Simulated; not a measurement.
Bonds to the group Y in Y-Sn(N(CH3)2)3. Isolated molecules, 0 K electronic values unless said otherwise. Each species was relaxed from one start; no search for lower structures was made at this level. In the def2 sets, heavy atoms carry core potentials. Strings in code marks are SMILES.

Method: PBE-D3(BJ)/def2-SVP // PBE0-D3(BJ)/def2-SVP. All candidates: neutral, multiplicity 1.

```
Item                                       Result
---------------------------------------  --------
hole reorganisation energy (four-point)  0.540 eV
vertical ionisation energy (Delta-SCF)    6.49 eV
LUMO                                     -0.49 eV
```

Which member has these values?
A. `C[CH2][Sn]([N](C)C)([N](C)C)[N](C)C`
B. `C[N](C)[Sn]([N](C)C)([N](C)C)[C](F)(F)F`
C. `C=CC[CH2][Sn]([N](C)C)([N](C)C)[N](C)C`
D. `C[N](C)[Sn]([CH2]c1ccccc1)([N](C)C)[N](C)C`

A, `C[CH2][Sn]([N](C)C)([N](C)C)[N](C)C`. The others give `C[N](C)[Sn]([CH2]c1ccccc1)([N](C)C)[N](C)C`: 0.652 eV, 6.40 eV, -1.25 eV; `C[N](C)[Sn]([N](C)C)([N](C)C)[C](F)(F)F`: 0.664 eV, 6.81 eV, -1.04 eV; `C=CC[CH2][Sn]([N](C)C)([N](C)C)[N](C)C`: 0.551 eV, 6.50 eV, -0.89 eV
